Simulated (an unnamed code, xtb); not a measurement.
## BFH4InN: which of two structures lies lower

Structure a: a singlet given by its coordinates. Structure b: a singlet given by its coordinates. Both are isolated molecules in the gas phase, relaxed with PBE0-D3(BJ)/def2-SVP.

a (Å):

| atom | x (Å) | y (Å) | z (Å) |
| --- | --- | --- | --- |
| B | -0.8832 | 0.4991 | 0.2820 |
| F | -2.0836 | 0.7438 | -0.3384 |
| In | 1.4068 | -0.0434 | 1.1863 |
| N | -0.7649 | 0.8619 | 1.7710 |
| H | -0.5419 | -0.7385 | 0.2228 |
| H | -1.3933 | 0.3446 | 2.3829 |
| H | -0.8744 | 1.8537 | 1.9740 |
| H | 0.0954 | 1.1146 | -0.2794 |

Close contacts (Å): B1–F2 1.37, B1–In3 2.52, B1–N4 1.54, In3–N4 2.42, B1–H5 1.29, B1–H8 1.29, In3–H5 2.28, In3–H8 2.28, N4–H6 1.02, N4–H7 1.02.

b (Å):

```
atom    x (Å)    y (Å)    z (Å)
   B  -2.9845   0.5323   3.7629
   F  -2.2455  -0.3353   4.4669
  In  -1.9444   0.9591   1.4241
   N  -2.0579   1.9283  -0.3879
   H  -2.4975   1.5556  -1.2258
   H  -1.6098   2.8139  -0.6095
   H  -2.8595   1.7187   4.0097
   H  -3.9870   0.1116   3.2130
```

Close contacts (Å): B1–F2 1.34, B1–In3 2.60, In3–N4 2.06, B1–H7 1.22, B1–H8 1.22, N4–H5 1.02, N4–H6 1.02.

**Question.** Which of the two would you expect CCSD(T)/def2-SVP + ΔMP2/def2-TZVPP electronic energies to favour?

**Answer.** Structure a; the calculation gives E(b) − E(a) = +156.2 kJ/mol.

Level by level:

```tsv
level	geometry	E(b) − E(a) (kJ/mol)	departure from the last row (kJ/mol)	job, with rough time for the two
PBE0-D3(BJ)/def2-SVP	PBE0-D3(BJ)/def2-SVP	+182.1	+25.9	optimisation, 2.8 min
HF/def2-SVP	PBE0-D3(BJ)/def2-SVP	+166.6	+10.4	part of the CCSD(T) run
MP2/def2-SVP	PBE0-D3(BJ)/def2-SVP	+177.1	+20.9	part of the CCSD(T) run
CCSD(T)/def2-SVP	PBE0-D3(BJ)/def2-SVP	+178.4	+22.2	single point
CCSD(T)/def2-SVP + ΔMP2/def2-TZVPP	PBE0-D3(BJ)/def2-SVP	+156.2		single point, 32 s
```

None of the levels shown reverses the order. The largest departure from CCSD(T)/def2-SVP + ΔMP2/def2-TZVPP is that of PBE0-D3(BJ)/def2-SVP, 25.9 kJ/mol. Levels run at GFN2-xTB geometries aren't shown. The last row adds to CCSD(T) the change of the MP2 difference between the two basis sets, here −22.2 kJ/mol, a large step that makes the value less sure.

With harmonic frequencies from PBE0-D3(BJ)/def2-SVP (ideal gas, rigid rotor, one conformer each, 298.15 K, 1 atm): on the last row, ΔE + ΔZPE = +142.8 kJ/mol. A mode under 50 cm⁻¹ makes harmonic enthalpies and free energies unreliable, so none is given.

The correlated steps freeze 7 core orbitals; the filled d shell of In is correlated, in a basis made for valence electrons. Atoms past krypton carry core potentials in the def2 sets and no spin–orbit term is included. Run with the unnamed code; the last row on 1 thread of Intel(R) Xeon(R) Platinum 8375C CPU @ 2.90GHz (Ice Lake) on a shared host.

Cost: 14 timed runs behind this (inputs of 8 atoms), on one thread of Intel Xeon Platinum 8375C (Ice Lake). The machines were shared, and the unnamed code was a development build.
